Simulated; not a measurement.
Coulomb parameter of the 3d shell of the iron ion Fe3+ in the model configuration [Ar] 3d4 4p1, as a second difference U = [E(n + 0.25) + E(n - 0.25) - 2 E(n)] / (0.25)^2 with all orbitals relaxed. "Bare": the charge of the atom changes with n. "Screened": the 4p shell takes up the change at fixed total charge, which measures U(3d,3d) + U(4p,4p) - 2 U(3d,4p). Method: Dirac Kohn-Sham, LDA (Slater exchange, Perdew-Wang correlation), spin-unpolarised, spherical densities, point nucleus; open shells are shared between the two j in proportion to 2j + 1; computed with a radial shooting solver on a logarithmic mesh with Libxc functionals. Estimate both.

Answer. U(bare) = 19.954 eV, U(screened by 4p) = 6.086 eV.

Cost: 5 timed runs behind this took 0.11 s of wall time each, on one thread (processor not recorded).
